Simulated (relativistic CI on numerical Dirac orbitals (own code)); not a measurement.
**Cn LXXXIX: computed level list**

Calculated at this level of theory: Dirac-Coulomb-Breit CI, orbitals from a KLI potential per configuration, model QED, unscaled Slater integrals (own radial code, finite nucleus).

Configuration list (outside the closed core [Ne]): 3s2.3p6.3d6, 3s2.3p5.3d7, 3s2.3p4.3d8, 3s.3p6.3d7, 3p6.3d8, 3s2.3p6.3d5.4s, 3s.3p5.3d8, 3s2.3p6.3d5.4p, 3s2.3p6.3d5.4d, 3s2.3p4.3d7.4s, 3s2.3p5.3d6.4s, 3s2.3p6.3d5.4f, 3s2.3p6.3d4.4s2, 3s2.3p4.3d7.4p, 3s2.3p5.3d6.4p, 3s2.3p4.3d7.4d, 3s2.3p6.3d4.4s.4p, 3s.3p5.3d7.4s, 3s2.3p6.3d5.5s, 3s2.3p5.3d5.4s2, 3s2.3p6.3d5.5p, 3s.3p6.3d6.4s, 3s2.3p6.3d5.5f, 3s.3p6.3d6.4p, 3p6.3d7.4s, 3s.3p6.3d5.4s2, 3s2.3p6.3d5.6s, 3s2.3p6.3d5.6p, 3p6.3d6.4s2. Levels of other configurations are missing.

The lowest level is 3s2.3p6.3d6 3F_4, with 43 % of that term; Hund's rules for 3s2.3p6.3d6 give 5D with J = 4, of which the calculation keeps J, while another term leads.

| No. | Configuration | Term | J | E (10³ cm⁻¹) | % | Next component (%) | Lifetime (s) |
| --- | --- | --- | --- | --- | --- | --- | --- |
| 1 | 3s2.3p6.3d6 | 3F | 4 | 0.0 | 43 | 22 5D |  |
| 2 | 3s2.3p6.3d6 | 3P | 2 | 129.7 | 34 | 23 3D | 7.02e+00 |
| 3 | 3s2.3p6.3d6 | 3P | 0 | 432.5 | 60 | 32 1S | 2.57e-02 |
| 4 | 3s2.3p6.3d6 | 5D | 4 | 3877.4 | 47 | 23 3H | 8.48e-10 |
| 5 | 3s2.3p6.3d6 | 5D | 3 | 3890.0 | 50 | 32 3F | 7.19e-10 |
| 6 | 3s2.3p6.3d6 | 3H | 6 | 3947.4 | 62 | 38 1I | 8.02e-06 |
| 7 | 3s2.3p6.3d6 | 3G | 5 | 3965.0 | 63 | 37 3H | 4.03e-09 |
| 8 | 3s2.3p6.3d6 | 5D | 1 | 3969.1 | 37 | 32 3P | 6.15e-10 |
| 9 | 3s2.3p6.3d6 | 3F | 2 | 4094.3 | 46 | 29 3P | 1.41e-09 |
| 10 | 3s2.3p6.3d6 | 3D | 3 | 4110.0 | 35 | 24 1F | 2.79e-09 |
| 11 | 3s2.3p6.3d6 | 3P | 0 | 4226.7 | 49 | 45 1S | 3.12e-07 |
| 12 | 3s2.3p6.3d6 | 1G | 4 | 4309.5 | 52 | 25 3F | 1.29e-07 |
| 13 | 3s2.3p6.3d6 | 3F | 3 | 4341.9 | 60 | 34 1F | 3.93e-09 |
| 14 | 3s2.3p6.3d6 | 3P | 1 | 4353.5 | 77 | 18 3D | 1.71e-09 |
| 15 | 3s2.3p6.3d6 | 1D | 2 | 4356.8 | 34 | 26 3P | 1.37e-08 |
| 16 | 3s2.3p6.3d6 | 5D | 2 | 7841.1 | 66 | 19 3P | 3.79e-10 |
| 17 | 3s2.3p6.3d6 | 5D | 0 | 7876.0 | 68 | 29 1S | 3.35e-10 |
| 18 | 3s2.3p6.3d6 | 3H | 4 | 7885.8 | 42 | 32 3F | 5.10e-10 |
| 19 | 3s2.3p6.3d6 | 3H | 5 | 7931.9 | 63 | 37 3G | 8.18e-10 |
| 20 | 3s2.3p6.3d6 | 5D | 3 | 7936.4 | 40 | 18 3G | 5.21e-10 |
| 21 | 3s2.3p6.3d6 | 1I | 6 | 7950.2 | 62 | 38 3H | 1.53e-09 |
| 22 | 3s2.3p6.3d6 | 3F | 3 | 8055.8 | 42 | 34 3G | 7.35e-10 |
| 23 | 3s2.3p6.3d6 | 1G | 4 | 8074.8 | 47 | 42 3G | 1.13e-09 |
| 24 | 3s2.3p6.3d6 | 3D | 1 | 8076.1 | 51 | 36 3P | 6.04e-10 |
| 25 | 3s2.3p6.3d6 | 3F | 2 | 8117.5 | 35 | 30 3P | 9.67e-10 |
| 26 | 3s2.3p6.3d6 | 3F | 2 | 8298.6 | 62 | 23 3P | 6.17e-10 |
| 27 | 3s2.3p6.3d6 | 3F | 4 | 8362.3 | 63 | 32 1G | 1.04e-09 |
| 28 | 3s2.3p5.3d7 | 5G° | 6 | 8459.5 | 53 | 40 3H° | 1.13e-11 |
| 29 | 3s2.3p6.3d6 | 1D | 2 | 8596.4 | 68 | 15 3P | 1.31e-09 |
| 30 | 3s2.3p5.3d7 | 3G° | 5 | 8602.1 | 46 | 33 5F° | 4.88e-13 |

Energies count from the lowest computed level; ° marks odd parity; lifetimes are radiative, by E1, M1, E2, M2 decay to levels of this space only.

The mean weight of the leading LS term, summed over parents, in these 30 levels is 52 %, and that of the leading jj configuration (from the same eigenvectors) 100 %, so jj coupling describes them better and the LS labels are nominal.

At this charge energies of transitions that change n are usually good to better than 1 %, and those within a shell (Δn = 0) to a few per cent.

LS names give the leading component of a level, which can be under half, so a name can repeat, a term be missing and a line seem to break the LS rules.

Time and hardware: the calculation behind this took 14 s of wall time on one thread (processor not recorded).
